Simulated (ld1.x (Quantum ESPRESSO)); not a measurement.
## thorium (Th): ultrasoft pseudisation with PBEsol, scalar-relativistic reference atom.

| Quantity | Value |
| --- | --- |
| Element | Th |
| Generator | ld1.x (Quantum ESPRESSO) 7.5 |
| Type | ultrasoft |
| Functional | PBEsol |
| Relativity | scalar-relativistic |
| Frozen core | [Rn] |
| Valence charge | 4 |
| Reference configuration | 5f0 6d2 7s2 7p0 |
| Partial waves | 7s (bound): rcut 2.95, rcutus 3.70 bohr; 7s channel at 1 Ry: rcut 2.95, rcutus 3.70 bohr; 7p (bound, empty): rcut 3.00, rcutus 3.50 bohr; 7p channel at 3.35 Ry: rcut 3.00, rcutus 3.50 bohr; 6d (bound): rcut 3.05, rcutus 3.45 bohr; 6d channel at 4.3 Ry: rcut 3.05, rcutus 3.45 bohr; 5f (bound, empty): rcut 1.35, rcutus 1.55 bohr; 5f channel at 1.1 Ry: rcut 1.35, rcutus 1.55 bohr |
| Local potential | all-electron potential smoothed inside 1.25 bohr (lloc = -1) |
| Core correction | Bessel-smoothed model core, default radius (core density twice the valence density) |
| Augmentation charge | PSQ, radius 1.55 bohr |

All-electron outer shells of the reference configuration (PBEsol, scalar-relativistic, ld1.x):

| shell | level (eV) | outermost node (bohr) | outermost maximum (bohr) |
| --- | --- | --- | --- |
| 6s | -45.96 | 0.81 | 1.40 |
| 6p | -23.35 | 0.93 | 1.67 |
| 7s | -4.45 | 1.82 | 3.53 |
| 5f | -3.84 | 0.46 | 1.15 |
| 6d | -3.10 | 1.13 | 2.43 |
| 7p | -1.23 | 2.27 | 4.83 |

Problem. Does this generation succeed?

Solution. No. ld1.x (Quantum ESPRESSO) 7.5 stopped with "find_q: problem finding q": no Bessel wave vectors were found that match the logarithmic derivative at the chosen radius.

Time and hardware: the calculation behind this lasted 0.82 s of wall time on one thread (processor not recorded).
